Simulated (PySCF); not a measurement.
SiHCl3, SMILES Cl[SiH](Cl)Cl. Atoms are numbered in the order given.

```xyz
5

Si     0.0000     0.0000     0.5108
Cl    -1.6766    -0.9680    -0.1791
Cl     0.0000     1.9360    -0.1791
Cl     1.6766    -0.9680    -0.1791
H      0.0000     0.0000     1.9841
```
Charge 0, spin multiplicity 1.

Coordinates come from a B3LYP-D3(BJ)/def2-SVP optimisation. The isomer is the one that the SMILES or the coordinates give; other isomers of the formula were not compared.

The numbers are results of ωB97X/def2-TZVPD in PySCF, not measurements.

ESP charges are fitted to the potential on shells at 1.4 to 2.0 van der Waals radii. Atomic charges (e):

```csv
atom,IAO,ESP fit,meta-Löwdin
Si1,1.02,-0.07,0.91
Cl2,-0.30,-0.01,-0.27
Cl3,-0.30,-0.01,-0.27
Cl4,-0.30,-0.01,-0.27
H5,-0.13,0.11,-0.10
```
